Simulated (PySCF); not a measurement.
Ligand exchange on a metal centre used in film growth or etching (Ti CH3-H). All species are isolated molecules in the gas phase.

The dipole moment from two functionals at the same geometries (PBE-D3(BJ)/def2-SVP), both in PySCF: PBE-D3(BJ)/def2-TZVP and B3LYP-D3(BJ)/def2-TZVP. B3LYP has the VWN-RPA correlation part, as in Gaussian. 

| species | PBE-D3(BJ)/def2-TZVP (D) | B3LYP-D3(BJ)/def2-TZVP (D) |
|---|---|---|
| 0 of 4 CH3 replaced by H | 0.01 | 0.01 |
| 1 of 4 CH3 replaced by H ([Ti(CH3)3(H)]) | 1.07 | 1.04 |
| 3 of 4 CH3 replaced by H ([Ti(CH3)(H)3]) | 1.34 | 1.29 |
| 4 of 4 CH3 replaced by H ([Ti(H)4]) | 0.00 | 0.00 |

Over these rows, drawn at random from the members with no instability flagged (it was tested for open shells, ions and some series alone), PBE minus B3LYP-D3(BJ): mean +0.02 D, from 0.00 D to +0.05 D.
